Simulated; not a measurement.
Fl, configuration [Rn] 5f14 6d10 7s1 7p2 6f1 (a chosen configuration; the ground configuration is not known). Method: Dirac Kohn-Sham, PBE, spin-unpolarised, spherical densities, finite nucleus; open shells are shared between the two j in proportion to 2j + 1; Fermi nuclear charge, rms radius 6.1 fm (estimated from 0.836 A^(1/3) + 0.57 fm); computed with a radial shooting solver on a logarithmic mesh with Libxc functionals.

Spin-orbit splittings of the eigenvalues, e(l+1/2) - e(l-1/2), with zeta = 2 splitting/(2l+1) and mean radii in bohr:

| shell | occ. | splitting (eV) | zeta (eV) | <r> j=l-1/2 | <r> j=l+1/2 |
|---|---|---|---|---|---|
| 2p | 6 | 12010 | 8009 | 0.02992 | 0.04369 |
| 3p | 6 | 2913 | 1942 | 0.09524 | 0.1198 |
| 3d | 10 | 485.8 | 194.3 | 0.1020 | 0.1085 |
| 4p | 6 | 834.7 | 556.4 | 0.2170 | 0.2615 |
| 4d | 10 | 132.0 | 52.82 | 0.2527 | 0.2643 |
| 4f | 14 | 39.07 | 11.16 | 0.2434 | 0.2488 |
| 5p | 6 | 241.8 | 161.2 | 0.4437 | 0.5302 |
| 5d | 10 | 33.81 | 13.52 | 0.5583 | 0.5836 |
| 5f | 14 | 7.371 | 2.106 | 0.6666 | 0.6824 |
| 6p | 6 | 52.54 | 35.03 | 0.9400 | 1.165 |
| 6d | 10 | 4.419 | 1.767 | 1.470 | 1.574 |
| 6f | 1 | 0.00008166 | 0.00002333 | 16.83 | 16.83 |
| 7p | 2 | 5.386 | 3.591 | 2.511 | 3.338 |
| 7d | 0 | 0.1251 | 0.05003 | 6.746 | 7.317 |

Time and hardware: the calculation behind this took 0.26 s of wall time on one thread (processor not recorded).
